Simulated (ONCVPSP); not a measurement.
# PBE ONCV dataset for thorium (Th), fully relativistic all-electron reference.

ONCVPSP 4.0.1 was run on this input:

```
# ATOM AND REFERENCE CONFIGURATION
# atsym  z   nc   nv     iexc    psfile
  Th 90.00   14    3        4      upf
#
#   n    l    f
    1    0    2.00
    2    0    2.00
    2    1    6.00
    3    0    2.00
    3    1    6.00
    3    2   10.00
    4    0    2.00
    4    1    6.00
    4    2   10.00
    4    3   14.00
    5    0    2.00
    5    1    6.00
    5    2   10.00
    6    0    2.00
    6    1    6.00
    6    2    2.00
    7    0    2.00
#
# PSEUDOPOTENTIAL AND OPTIMIZATION
# lmax
    3
#
#   l,   rc,      ep,       ncon, nbas, qcut
    0    2.50    0.00    4    8    2.00
    1    2.50    0.00    5    8    4.80
    2    3.20    0.00    4    7    3.10
    3    2.75    0.14    4    7    3.70
#
# LOCAL POTENTIAL
# lloc, lpopt,  rc(5),   dvloc0
    0    5    2.50    0.00
#
# VANDERBILT-KLEINMAN-BYLANDER PROJECTORs
# l, nproj, debl
    0    0    0.40
    1    3    0.90
    2    2    3.80
    3    3    1.20
#
# MODEL CORE CHARGE
# icmod, fcfact, rcfact
    3    1.50    1.30
#
# LOG DERIVATIVE ANALYSIS
# epsh1, epsh2, depsh
   -2.00    5.00    0.02
#
# OUTPUT GRID
# rlmax, drl
    6.00    0.01
#
# TEST CONFIGURATIONS
# ncnf
    4
# nvcnf
#   n    l    f
    3
    6    1    6.00
    6    2    2.00
    7    0    1.00
#
    3
    6    1    6.00
    6    2    2.00
    7    0    0.00
#
    3
    6    1    6.00
    6    2    1.00
    7    0    0.00
#
    3
    6    1    6.00
    6    2    2.00
    7    0    1.50
#
```

Command:

```bash
oncvpspr.x < Th.dat > Th.out
```

The program printed (shortened: citation, most of the input echo, consistency checks and plot data are left out):

```
ONCVPSP  (Optimized Norm-Conservinng Vanderbilt PSeudopotential)
relativistic version 4.0.1

#   n    l    f        energy (Ha)
    1    0    2.00    -4.0356962D+03
    2    0    2.00    -7.4749454D+02
    2    1    6.00    -5.9385744D+02    -7.2008731D+02
    3    0    2.00    -1.8729362D+02
    3    1    6.00    -1.4597345D+02    -1.7488664D+02
    3    2   10.00    -1.2031505D+02    -1.2624415D+02
    4    0    2.00    -4.7078613D+01
    4    1    6.00    -3.4083954D+01    -4.1535325D+01
    4    2   10.00    -2.3853302D+01    -2.5230591D+01
    4    3   14.00    -1.1891188D+01    -1.2242286D+01
    5    0    2.00    -1.0360145D+01
    5    1    6.00    -6.5468799D+00    -8.2532407D+00
    5    2   10.00    -3.2206376D+00    -3.4716840D+00
    6    0    2.00    -1.6768868D+00
    6    1    6.00    -7.8310087D-01    -1.0707625D+00
    6    2    2.00    -1.0575828D-01    -1.2484605D-01
    7    0    2.00    -1.6239569D-01

Reference configufation results
  iterations    23
  all-electron total energy (Ha)   -2.65365225D+04

Begin loop to  construct optimized pseudo wave functions
and semi-local pseudopoentials for all angular momenta

Calculating optimized projector #   1

 for l=   0

    Fraction of norm inside rc  0.094025
    Optimizing pswf for qcut=   2.00 a_B^-1,  ecut=   2.00 Ha

optimize: ERROR ps0norm > uunorm, code will stop
```

The run stopped because the continuity conditions at rc already need more norm inside rc than the all-electron wave has, so norm conservation cannot be met.

The run took about 0.77 s on one core of a shared server CPU.
